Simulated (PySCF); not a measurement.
An unknown shows these calculated signals:

1H NMR (300 MHz, computed): δ 9.77 (s, 1H), 4.20 (m, 1H), 3.95 (d, 3H), 3.75 (d, 3H), 1.73 (s, 3H).

13C{1H} NMR (computed): δ 210.6 (CH), 123.6 (C), 32.6 (C), 20.5 (CH3).

[PySCF 2.14: GFN2-xTB structure; NMR shieldings at PBE0/pcSseg-1/GIAO; equivalent nuclei averaged; no relativistic terms; one conformer; isolated molecule]

Chemical shifts δ = σref − σ; 1H (31.72 ppm) and 13C (186.93 ppm) against TMS, all at this level.

Question: Which of these does the molecule contain: a Si–H bond, a vinyl group CH=CH2, a carboxylic acid, a non-aromatic C=C double bond, an aldehyde, a nitrile?

Answer: 
- A Si–H bond: yes (δH 4.20 (m)).
- A vinyl group CH=CH2: no.
- A carboxylic acid: no.
- A non-aromatic C=C double bond: no.
- An aldehyde: yes (δC 210.6; δH 9.77 (s)).
- A nitrile: yes (δC 123.6).

The data belong to SMILES [SiH]([C@](C)(C#N)C=O)([SiH3])[SiH3], C4H11NOSi3; they needn't prove each group on their own.

Carbon signals by region: 1 in the far downfield region (above 160 ppm), 1 in the sp2 and nitrile region (100–160 ppm), 2 below 50 ppm. Above 160 ppm: 210.6, aldehyde carbonyl carbon.

Shifts are as computed. Against solution values, carbons near 30 ppm lie about +3 ppm off and those near 130 ppm about +5 ppm. Of 1211 compounds with measured shifts, 218 miss one by over three times the rms of a fit or turn the order of signals round; such compounds aren't used in these exercises. No couplings were computed; multiplicities are counted from neighbouring protons, with m where these are inequivalent, close in shift, in a saturated or five-membered ring or joined by F or P, and br s for small geminal =CH2 splittings.

Cost: the PBE0/pcSseg-1 NMR shielding run behind this (20 atoms in its input) took 1.7 min of wall time on one thread of Intel Xeon at 2.7 GHz, with a peak memory of 1 GiB. The host was shared with other jobs.
